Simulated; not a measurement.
**Worked example: CF4 + SnH2(CH3)(SiH3) → SiH3(CF3) + SnH2(CH3)F**

Species: CF4 `FC(F)(F)F`, singlet; SnH2(CH3)(SiH3), singlet; SiH3(CF3), singlet; SnH2(CH3)F, singlet. The partners trade F for SiH3: C–F and Sn–SiH3 bonds give way to C–SiH3 and Sn–F.

Shapes, held fixed at every level: PBE0-D4/def2-TZVP. Programs: an electronic-structure code. The zero-point and thermal change to 298 K, harmonic and unscaled (PBE0-D4/def2-TZVP), is -2.0 kJ/mol.

At CCSD(T)/def2-TZVPP; 1 Eh = 2625.50 kJ/mol:

```
        species  energy (Eh)
            CF4  -437.019276
SnH2(CH3)(SiH3)  -545.535044
      SiH3(CF3)  -628.106956
     SnH2(CH3)F  -354.456280
```

Problem. Work out ΔH(298 K) of the reaction at this level.

Solution. 
1. Products less reactants: (-628.106956) + (-354.456280) − [(-437.019276) + (-545.535044)] = -0.008916 Eh = -23.4 kJ/mol.
2. With the thermal change: -23.4 + (-2.0) = -25.4 kJ/mol.

Other levels give -42.5 (B3LYP-D4/def2-TZVPP) to +3.7 kJ/mol (CCSD(T)/def2-SVP). No measured value is set beside it here. For atoms past krypton def2 sets carry core potentials with scalar relativity. Outer-core shells of Sn are correlated in most correlated rows, in sets that cover them unevenly.

Cost: 28 timed runs behind this (inputs of 5 to 11 atoms) took 1.6 s to 2.1 min of wall time each (median 3.5 s), on 2 to 4 threads of Arm Neoverse V2 (where recorded). Some hosts were shared, and the program was a development build.
